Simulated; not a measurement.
Values are calculated unless marked as measured or tabulated.
All-electron atom: Al7+ in 2s2 2p2 3s2 (not the ground configuration).

Level of theory: non-relativistic Kohn-Sham, PBE, spin-polarised, spherical densities, point nucleus; open shells are filled with parallel spins first (a radial shooting solver on a logarithmic mesh with Libxc functionals).

Energy parts (hartree):
total: -83.77281
kinetic: 83.61681
electron-nucleus: -185.66079
Hartree: 24.53760
exchange-correlation: -6.26643

Orbitals (lengths in bohr, moments of r in powers of bohr; r(90%) holds 90 % of the orbital's charge):
orbital  occ.  eigenvalue (hartree)  r(90%)
2s up       1             -13.37126   0.759
2s down     1             -13.00923   0.769
2p up       2             -12.77994   0.678
2p down     0             -12.25319   0.694
3s up       1              -4.58326    1.83
3s down     1              -4.53489    1.85
3p up       0              -4.31814    1.81
3p down     0              -4.24314    1.84
3d up       0              -3.80685    1.70
3d down     0              -3.73437    1.74
4f down     0              -1.78989    3.16
4f up       0              -1.78922    3.16

The highest occupied level is 3s down at -123.40 eV. The configuration is held as typed, so some empty levels lie below it. The density falls to 0.001 e/bohr^3 at r = 2.48 bohr. Summed over all electrons, <r^2> = 4.681 bohr^2, which gives a Langevin (diamagnetic) susceptibility term of -3.71 x 10^-6 cm^3/mol. The electron density at the nucleus is 179.4 e/bohr^3. The spin density at the nucleus is 3.680 e/bohr^3 (2s 3.052, 3s 0.627), a Fermi contact field of 193 T. Spin moment in Bohr magnetons: 2.

Run on one thread of a shared host, so times are rough (AMD EPYC 7R43 64-Core Processor): 0.08 s of CPU time, 0.08 s wall, 13 iterations on 2476 mesh points.
